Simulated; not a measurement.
`F[Si](Cl)(Cl)[O][GeH3]`. The species carries charge 0 and has multiplicity 1.

```tsv
atom	x (Å)	y (Å)	z (Å)
F1	-0.8547	2.3024	-1.4510
Si2	-0.0769	0.9618	-1.1683
Cl3	1.9088	1.3584	-1.2951
Cl4	-0.5770	-0.3621	-2.6212
O5	-0.4774	0.4275	0.2764
Ge6	-0.0519	-0.9309	1.3645
H7	-0.3447	-2.2301	0.6052
H8	1.4344	-0.7854	1.7095
H9	-0.9606	-0.7414	2.5799
```

(1) What are the harmonic wavenumbers in cm⁻¹ at PBE0-D4/def2-TZVP (finite differences of forces, unscaled)? (An estimate is asked.)

(2) Is this a minimum?

(3) Give the ideal-gas thermochemistry at 298.15 K and 1 bar (rigid rotor, harmonic oscillator; point group C1, symmetry number 1).

## Answers

(1) The calculation gave: 17, 33, 64, 171, 210, 250, 302, 310, 443, 622, 622, 645, 654, 847, 871, 871, 937, 1110, 2180, 2188, 2204.

(2) Yes, all 21 modes are real.

(3) Zero-point energy 93.0 kJ/mol; H(298) − E = 119.1 kJ/mol; entropy 424.1 J/(mol·K), of which translation 175.5, rotation 127.4, vibration 121.2; G(298) − E = -7.4 kJ/mol. Modes under 100 cm⁻¹ are hindered rotations or soft bends, so the harmonic entropy is rough.

Wall times of runs on this molecule (9 atoms): PBE0-D4/def2-TZVP vibrational analysis, 34 s; PBE0-D4/def2-TZVP relaxation, 4 min. They ran on one NVIDIA H100 GPU, with 3 threads (processor not recorded). Some GPUs were shared, and the program was a development build.
